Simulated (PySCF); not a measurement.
BFO, charge -1, doublet, at a GFN2-xTB geometry (a state made from the parent by changing its charge; the spin is typed, not shown lowest) (in this run its highest filled SCF level lies above zero, so its values depend strongly on the basis, on diffuse functions most of all). Base run: BLYP/6-31G run with PySCF.

Geometry (Å):
```xyz
3

F     -1.2468     0.2524     0.1101
B      0.2009    -0.4912    -0.3094
O      1.2771     0.0230     0.0695
```
Charge -1, spin multiplicity 2.
Orbitals are unrestricted.
All else is at PySCF's defaults.
Base energy -199.87980 Eh.

Each row names what was changed in the base input (with any setting that the change needs).

```tsv
change	ΔE vs base (kcal/mol)	<S^2>	SCF cycles	outcome
base	0.000	0.752	10	converged
reference = restricted open-shell	0.292	0.750	11	converged
charge = -1; multiplicity = 6	-	-	15	not converged
charge = -1; multiplicity = 4	152.4	3.753	12	converged
charge = 0; multiplicity = 3	-	-	11	not converged
charge = -2; multiplicity = 1	192.2	0.000	10	converged
charge = 1; multiplicity = 2	330.4	0.761	12	converged
charge = 0; multiplicity = 1	…	0.000	11	converged
```

Question: Complete the blanks.

Answer: 
- charge = 0; multiplicity = 1, ΔE vs base (kcal/mol): 32.45

Open shells are given as the SCF converged; they aren't shown to be the lowest states, and a large step between rows can be another state.

All states are at the same geometry, so the differences are vertical. Another spin state of an ion may lie lower. Anions depend strongly on diffuse functions, and one that lies above the neutral species isn't bound at this level. A row whose <S^2> is well above S(S+1) is a mixture of spin states.
